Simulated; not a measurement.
The numbers below are computed, except where a source is named.
Charge is removed step by step from the 1s down level of the radium ion Ra2+, starting from 1s(up 1, down 1) 2s2 2p6 3s2 3p6 3d10 4s2 4p6 4d10 4f14 5s2 5p6 5d10 6s2 6p6. Code: a radial shooting solver on a logarithmic mesh with Libxc functionals. Model: scalar-relativistic Kohn-Sham, r2SCAN, spin-polarised, spherical densities, finite nucleus; meta-GGA in the generalised Kohn-Sham scheme; Fermi nuclear charge, rms radius 5.7211 fm.

removed (e)	E - E(0) (eV)	eigenvalue (eV)	E minus straight line (eV)
0	0.000	-104254	0.000
0.1	10419.1	-104376	-49.346
0.2	20850	-104495	-86.473
0.3	31294	-104610	-111.679
0.4	41749	-104721	-125.335
0.5	52215	-104827	-127.886
0.6	62691	-104927	-119.789
0.7	73178	-105016	-101.474
0.8	83674	-105090	-74.160
0.9	94177	-105146	-39.608
1	104685	-105179	0.000

Removing the whole electron costs 104685 eV by Delta-SCF, against 104254 eV from minus the eigenvalue at the starting occupation. Slater's transition state (half an electron removed) gives 104827 eV. Integrating minus the eigenvalue over the occupation (Janak's theorem) gives 104793 eV. In this scalar-relativistic scheme the density is built from large components alone, so the theorem holds only approximately. The mean slope of the eigenvalue, de/dn, is 924 eV per electron.

Timing: 11 timed runs behind this needed 0.22 to 0.26 s of wall time each (median 0.24 s), on one thread (processor not recorded).
